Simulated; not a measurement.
Md2+, 99 electrons, occupied as [Hg] 5f13 6p5.5 6d0.5 (fractional occupations, a model configuration).

Calculated with a radial shooting solver on a logarithmic mesh with Libxc functionals: scalar-relativistic Kohn-Sham, LDA (Slater exchange, Perdew-Wang correlation), spin-polarised, spherical densities, finite nucleus; open shells are filled with parallel spins first (spin-orbit coupling, left out, can overturn this in heavy ions); Fermi nuclear charge, rms radius 5.89 fm (estimated from 0.836 A^(1/3) + 0.57 fm).

Energy parts (eV):
| part | energy |
|---|---|
| total | -968458.41 |
| kinetic | 1189436.97 |
| electron-nucleus | -2497469.60 |
| Hartree | 354368.20 |
| exchange-correlation | -14793.98 |

Orbitals (lengths in bohr, moments of r in powers of bohr):
orbital  occ.  eigenvalue (eV)      <r>      <r^2>
1s up       1        -146121.6  0.01181  0.0001990
1s down     1        -146121.6  0.01181  0.0001990
2s up       1        -28366.89  0.04953   0.002934
2s down     1        -28366.86  0.04953   0.002934
2p up       3        -22709.07  0.04752   0.002775
2p down     3        -22709.03  0.04752   0.002775
3s up       1        -7379.379   0.1282    0.01885
3s down     1        -7379.220   0.1282    0.01885
3p up       3        -5841.528   0.1346    0.02107
3p down     3        -5841.361   0.1346    0.02107
3d up       5        -4692.978   0.1231    0.01770
3d down     5        -4692.836   0.1231    0.01770
4s up       1        -1987.217   0.2750    0.08532
4s down     1        -1987.085   0.2750    0.08532
4p up       3        -1486.795   0.3005     0.1025
4p down     3        -1486.669   0.3005     0.1025
4d up       5        -1049.471   0.3104     0.1107
4d down     5        -1049.333   0.3104     0.1107
4f up       7        -609.6813   0.2996     0.1041
4f down     7        -609.5039   0.2996     0.1041
5s up       1        -470.6478   0.5558     0.3453
5s down     1        -470.1651   0.5556     0.3452
5p up       3        -309.0601   0.6319     0.4484
5p down     3        -308.4833   0.6317     0.4481
5d up       5        -158.4832   0.7296     0.6048
5d down     5        -157.8229   0.7292     0.6041
5f up       7         -22.4913    1.070      1.408
5f down     6         -21.7149    1.069      1.409
6s up       1         -79.0314    1.226      1.680
6s down     1         -78.1907    1.226      1.680
6p up       3         -42.2321    1.564      2.756
6p down   2.5         -41.4076    1.565      2.764
6d up     0.5         -14.3127    2.541      7.465
6d down     0         -13.6644    2.575      7.685

The highest occupied level is 6d up at -14.313 eV. The density falls to 0.001 e/bohr^3 at r = 3.63 bohr. The electron density at the nucleus is 1.489e+07 e/bohr^3 (large components only).

The run behind this took 0.47 s of wall time on one thread (processor not recorded).
